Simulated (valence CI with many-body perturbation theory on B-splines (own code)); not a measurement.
Values are calculated unless marked as measured or tabulated.
## Fl65+: what each term of the Hamiltonian does

Level of theory: relativistic CI+MBPT: three valence electrons over a frozen Dirac-Fock core [Kr] 4d10, radial functions for each j: 8 s, 8 p, 9 d, 9 f, 6 g, 3 h, 2 i, with the one-electron correlation potential Σ1 (screened to all orders), the two-electron term Σ2, the three-electron term Σ3, Breit, model QED; selected single and double excitations, second order for the rest (own B-spline code, finite nucleus).

No measured spectrum was set against this ion. As an estimate, large intervals hold to a few tenths of a per cent, small ones and those within an open d or f shell to about a per cent. Core correlation moves these levels by up to 13000 cm⁻¹, and in measured spectra 5 to 20 % of such shifts remained as error; rates that hang on mixing are uncertain with them. Only levels of the ground parity were solved; by the run's estimate the other parity begins above the list, which can be wrong where configurations are misplaced. The start configuration was taken from a lighter ion of the sequence.

Each rung adds one term. CI alone is the Dirac-Coulomb CI over the frozen core; QED comes last and gives the full result, which names the levels. Energies are above (4f5/2^3) J=9/2 on the same rung, in eV.

Levels are named by their leading jj configuration (3d3/2^4 stands for four electrons in 3d with j = 3/2), which in mixed levels can hold well under half, so a name can repeat and another be missing. Letters in brackets count levels of one name in rising energy.

```
                     Level  CI alone      Σ1      Σ2      Σ3   Breit     QED    Full
           (4f5/2^3) J=3/2     10.41  +0.009  -0.652  +0.087  +0.694  +0.001   10.55
           (4f5/2^3) J=5/2     17.43  +0.017  -0.731  +0.040  +0.768  +0.004   17.53
(4f5/2^2 4f7/2) J=11/2 [a]     47.44  +0.253  +0.364  +0.018  -1.391  +0.172   46.86
 (4f5/2^2 4f7/2) J=9/2 [a]     52.63  +0.256  +0.172  -0.021  -1.198  +0.171   52.01
    (4f5/2^2 4f7/2) J=13/2     57.55  +0.265  +0.122  +0.022  -2.036  +0.174   56.09
 (4f5/2^2 4f7/2) J=5/2 [a]     56.69  +0.261  -0.166  +0.029  -0.651  +0.172   56.33
 (4f5/2^2 4f7/2) J=7/2 [a]     57.35  +0.262  -0.024  -0.025  -1.003  +0.172   56.73
 (4f5/2^2 4f7/2) J=3/2 [a]     56.87  +0.262  -0.176  +0.142  -0.513  +0.172   56.76
    (4f5/2^2 4f7/2) J=15/2     62.81  +0.268  -0.127  +0.030  -2.457  +0.174   60.70
 (4f5/2^2 4f7/2) J=7/2 [b]     62.44  +0.269  -0.364  +0.028  -0.613  +0.175   61.93
 (4f5/2^2 4f7/2) J=5/2 [b]     64.98  +0.267  -0.615  +0.091  -0.399  +0.172   64.49
     (4f5/2^2 4f7/2) J=1/2     65.18  +0.269  -0.623  +0.148  -0.572  +0.173   64.57
 (4f5/2^2 4f7/2) J=3/2 [b]     65.20  +0.268  -0.588  +0.119  -0.507  +0.172   64.66
(4f5/2^2 4f7/2) J=11/2 [b]     66.36  +0.270  -0.456  +0.112  -1.583  +0.173   64.88
 (4f5/2^2 4f7/2) J=9/2 [b]     71.05  +0.280  -0.728  +0.036  -1.298  +0.178   69.51
 (4f5/2^2 4f7/2) J=7/2 [c]     87.47  +0.302  -1.257  +0.074  -0.582  +0.185   86.19
(4f5/2 4f7/2^2) J=13/2 [a]     98.85  +0.507  +0.614  +0.021  -2.831  +0.341   97.50
 (4f5/2 4f7/2^2) J=9/2 [a]    104.37  +0.514  +0.377  -0.032  -2.345  +0.343  103.23
    (4f5/2 4f7/2^2) J=15/2    106.79  +0.518  +0.367  +0.033  -3.451  +0.345  104.61
```

The middle columns are the shifts that each term adds.

How does the ionisation energy move along the ladder, and which term matters most?

CI alone 4393.5, + Σ1 4397.6, + Σ2 4405.6, + Σ3 4405.7, + Breit 4403.1, + QED 4403.6 eV. The largest step is Σ2, 8.0 eV.

Cost: the run behind this took 99 s of wall time on one thread of Arm Neoverse V1. The host was shared with other jobs, which can slow a run.
